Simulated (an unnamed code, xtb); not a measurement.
One start relaxed at several levels (xtb for GFN2-xTB, else the unnamed code in def2-TZVP with def2 ECPs; the unnamed code runs restricted): [SnBr3]+, start shape: pyramidal, angles summing to 284°.

```xyz
4

Sn     0.3127     0.6629     0.6978
Br    -0.2182     1.3677    -1.6908
Br    -1.8231    -0.6931     0.9863
Br     1.7286    -1.3375     0.0067
```
Charge +1, spin multiplicity 1.

Bonds are judged by distance (1.2 times the sum of covalent radii, 1.32 for bridging hydrogen, 1.5 where pieces are held stiffly; atoms across a flat four-ring of two O, N, S or halogen bridges, and doubly bridged s-block atoms, are not joined).

| level | first stationary point | lowering from it (kcal/mol) | final structure | point group | Br–Sn bonds (Å) | lowest mode (cm⁻¹) | rough cost (core-s, shared machine) |
|---|---|---|---|---|---|---|---|
| GFN2-xTB | minimum | 0.0 | same bonds, trigonal planar | D3h | 2.531 | 42 | - |
| B3LYP (VWN5)-D3(BJ) | minimum | 0.0 | same bonds, trigonal planar | D3h | 2.405 | 67 | 400 |
